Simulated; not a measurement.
A set of 12 reactions (group exchange), with CCSD(T)/CBS values in kJ/mol:

```tsv
reaction	ΔE
`B[C@@H](F)[C@H](O)F` + `[CH3][GeH3]` → `B[CH2][GeH3]` + `OC(F)CF`	-30.4
`O[Si](O)(F)[SeH]` + `C#C` → `C#C[SeH]` + `O[SiH](O)F`	101.1
`FC([SiH3])(Cl)Br` + `[Cl][Al]1[CH2]C[O]1` → `[SiH3][Al]1[CH2]C[O]1` + `FC(Cl)(Cl)Br`	231.5
`[BH2][Zn][S][SiH3]` + `CF` → `BF` + `[CH3][Zn][S][SiH3]`	-243.4
`[BH2][InH][F]` + `IC1CO1` → `[F][InH][I]` + `BC1CO1`	-208.5
`N=[C](O)[AlH2]` + `Cc1ccsc1` → `[CH3][AlH][C](=N)O` + `c1ccsc1`	-37.2
`[CH3][GeH2][SiH2]P` + `C=O` → `[CH3][GeH2][CH]=O` + `[SiH3]P`	39.6
`[AlH2][CH2]Cl` + `ClCCl` → `[AlH2][CH2]C(Cl)Cl` + HCl	-66.6
`CS[SiH3]` + `CCSSC` → `CCSS[SiH3]` + `CSC`	1.7
`FB(F)[SiH3]` + `N[SiH3]` → `N[SiH2]B(F)F` + SiH₄	2.5
`BS[CH2][GeH3]` + `CC(O)[SiH3]` → `BCC(O)[SiH3]` + `S[CH2][GeH3]`	108.9
`[NH2][InH][Cl]` + `C#C` → `C#[C][InH][NH2]` + HCl	94.3
```

Computed with an electronic-structure code on PBE0-D4/def2-TZVP structures; ΔE is electronic, products minus reactants. CCSD(T)/CBS adds triple-zeta CCSD(T) − MP2 to the extrapolated MP2 energy (def2 sets, frozen cores). This one scheme is used for every species. DFT in def2-TZVPP. B3LYP here is the variant with VWN-RPA as its local correlation; programs differ in this. Elements past krypton have def2 core potentials. For Br, Ge, I, In, Se outer-core shells are correlated without core-valence functions, which leaves a few kJ/mol of doubt a bond. Scalar relativity is left out up to krypton. Each species was taken in one conformer, which may not be the lowest. Close contacts that the SMILES don't draw, and that count in the energies: Cl···Al 2.53 Å in `[AlH2][CH2]C(Cl)Cl`.

Problem. Give the mean, mean absolute and largest difference (level minus CCSD(T)/CBS, kJ/mol) for: PBE-D4, PBE0-D4, B3LYP-D4, B2PLYP, r2SCAN, B3LYP, HF/def2-TZVPP, SCS-MP2/def2-TZVPP, CCSD/def2-TZVPP, CCSD(T)/def2-TZVPP, HF/def2-QZVPP, SCS-MP2/def2-QZVPP, HF/CBS(def2), CCSD/CBS(def2). (Best estimate.)

Solution. The calculation gave: 
| level | mean | mean absolute | largest |
| --- | --- | --- | --- |
| PBE-D4 | -0.7 | 5.9 | -26.5 |
| PBE0-D4 | -0.2 | 3.6 | -15.8 |
| B3LYP-D4 | 1.0 | 3.5 | -6.2 |
| B2PLYP | -0.3 | 3.1 | -10.4 |
| r2SCAN | -0.6 | 3.6 | 6.2 |
| B3LYP | 0.6 | 5.6 | 16.9 |
| HF/def2-TZVPP | 3.0 | 12.0 | 29.8 |
| SCS-MP2/def2-TZVPP | -1.3 | 4.2 | -13.2 |
| CCSD/def2-TZVPP | -0.6 | 2.9 | -7.5 |
| CCSD(T)/def2-TZVPP | -1.4 | 3.2 | -9.0 |
| HF/def2-QZVPP | 2.9 | 12.2 | 30.7 |
| SCS-MP2/def2-QZVPP | -0.6 | 3.2 | -9.1 |
| HF/CBS(def2) | 2.8 | 12.2 | 30.8 |
| CCSD/CBS(def2) | 0.8 | 1.9 | 5.8 |

The largest T1 diagnostic in the set is 0.016, for `C#[C][InH][NH2]` (customary mark 0.02).

CCSD(T)/CBS is a level of theory with its own doubt, and the functionals carry their triple-zeta basis error, so these figures describe this set and don't rank the functionals.

Wall times of runs on species here (2 to 14 atoms): PBE-D4/def2-TZVPP single point (46 runs), 0.25 to 17 s each on 2 to 4 threads; PBE0-D4/def2-TZVPP single point (46 runs), 0.2 to 23 s each on 2 to 4 threads; CCSD(T)/def2-QZVPP single point (10 runs), 0.95 to 49 s each on 2 to 4 threads, plus one NVIDIA H100 GPU for 2 of the runs; PBE0-D4/def2-TZVP relaxation (46 runs), 0.65 s to 2 min each on 2 to 4 threads; CCSD(T)/def2-TZVPP single point (44 runs), 0.25 s to 13 min each on 2 to 4 threads, plus one NVIDIA H100 GPU for one of the runs; PBE0-D4/def2-TZVP vibrational analysis (36 runs), 1.5 s to 9.5 min each on 2 to 4 threads. They ran on various AMD EPYC, Arm Neoverse and Intel Xeon processors (where recorded). Some hosts and some GPUs were shared, and the program was a development build.
